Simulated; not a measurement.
**Reading a saddle point**

A first-order saddle point of CH$_{7}$BO$_{2}$S, singlet, PBE0-D4/def2-TZVP, with one imaginary mode of 1030i cm⁻¹:

| atom | x (Å) | y (Å) | z (Å) |
| --- | --- | --- | --- |
| B1 | -0.3666 | -0.1690 | -0.2658 |
| C2 | 0.2705 | 0.0536 | 1.3642 |
| O3 | -0.0127 | -1.4590 | -0.6340 |
| O4 | -1.6562 | 0.3562 | -0.2913 |
| H5 | 0.6708 | 0.6872 | 0.2107 |
| S6 | 0.8510 | 1.2569 | -1.3833 |
| H7 | 1.2027 | -0.4612 | 1.5873 |
| H8 | 0.2094 | 1.0216 | 1.8628 |
| H9 | -0.5631 | -0.5511 | 1.7312 |
| H10 | -0.5126 | -1.7651 | -1.3937 |
| H11 | -1.9223 | 0.6596 | -1.1603 |
| H12 | 1.8289 | 0.3704 | -1.6276 |

Basis: def2-TZVPP and def2-QZVPP; cores frozen in the correlated methods. Extrapolation: Hartree–Fock as exp(−7.88 √X), correlation as X^−2.97.

(1) Which contacts change along the imaginary mode, and what lies on either side? (Judge from chemistry; the calculation decides.)

(2) Which side is lower, and how far does the saddle lie above each? (Judge from chemistry; the value comes from the calculation.)

No T1 diagnostic of these runs exceeds 0.012.

Answers

(1) The calculation gives: The step is CH₅BO₂ ([CH3][B]([OH])[OH]) + H₂S → BH₃SO₂ ([OH][B]([OH])[SH]) + CH₄, with the molecules in contact on both sides. Shortening one way: B1–S6, C2–H5; lengthening the same way: B1–C2, H5–S6.
| pair | one side (Å) | saddle (Å) | other side (Å) |
| --- | --- | --- | --- |
| B1–S6 | 4.11 | 2.18 | 1.83 |
| C2–H5 | 5.98 | 1.38 | 1.09 |
| B1–C2 | 1.57 | 1.76 | 3.53 |
| H5–S6 | 1.34 | 1.70 | 3.42 |

(2) Computed: The side with B1–S6, C2–H5 short is lower by 12.89 kcal/mol; the saddle lies 60.93 kcal/mol above it and 48.05 kcal/mol above the other (CCSD(T) at an estimated basis limit (MP2 extrapolated from triple and quadruple zeta, plus CCSD(T) − MP2 in triple zeta); electronic energies).

Labels in which every atom is bracketed show which atoms are joined, not bond orders.

For scale, one of the runs: CCSD(T)/def2-TZVPP, 264 basis functions, launched by `dft run in.yaml --threads 8 --pin off --events-out ev --progress --plain --max-ram 19148MiB`. The run took 2.2 min on 8 CPU threads of an Arm Neoverse V1 (shared host), with 6.8 GiB of host memory at its peak.
